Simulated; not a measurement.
Basis sets compared for MoO2(OiPr)2 (C6H14MoO4). Total charge 0; singlet. Geometry PBE-D4/def2-SVP. The program on 4 threads of Arm Neoverse V2 on a shared host; times are rough, and most runs start from earlier orbitals.

```
atom   x (Å)   y (Å)   z (Å)
 Mo1  -0.105  -0.351  -0.247
  O2  -1.001  -1.714   0.259
  O3   0.310  -0.604  -1.884
  O4   1.446  -0.168   0.782
  C5   2.812  -0.611   0.707
  C6   3.516   0.073  -0.462
  C7   2.862  -2.135   0.637
  H8   3.270  -0.273   1.664
  H9   3.050  -0.224  -1.424
 H10   4.586  -0.215  -0.491
 H11   3.456   1.175  -0.366
 H12   2.306  -2.586   1.482
 H13   2.413  -2.495  -0.313
 H14   3.910  -2.493   0.678
 O15  -1.139   1.196  -0.064
 C16  -2.539   1.527  -0.065
 C17  -3.213   0.940   1.170
 C18  -3.178   1.076  -1.377
 H19  -2.565   2.638  -0.009
 H20  -3.166  -0.169   1.150
 H21  -4.279   1.241   1.210
 H22  -2.718   1.296   2.095
 H23  -2.632   1.495  -2.245
 H24  -3.167  -0.032  -1.454
 H25  -4.233   1.413  -1.432
```

In the def2 sets Mo takes a core potential; there is no spin–orbit coupling.

Binding counts from free atoms (Mo septet, O triplet, C triplet, H doublet) in the same basis, without a counterpoise term.

```csv
level,functions,energy (Eh),HOMO (eV),LUMO (eV),binding per atom (eV),wall time
PBE-D4/def2-SVP,241,-605.3811,-6.82,-2.59,4.50,4.4 s
PBE0-D4/def2-SVP,241,-605.3308,-8.47,-1.99,4.33,8 s
```

(1) Estimate the rows for PBE-D4/def2-TZVP, PBE0-D4/def2-TZVP (with forces).

Answers

(1) 
```tsv
level	functions	energy (Eh)	HOMO (eV)	LUMO (eV)	binding per atom (eV)	wall time
PBE-D4/def2-TZVP	434	-606.0124	-6.90	-2.67	4.44	8 s
PBE0-D4/def2-TZVP (with forces)	434	-605.9579	-8.48	-2.00	4.28	27 s
```
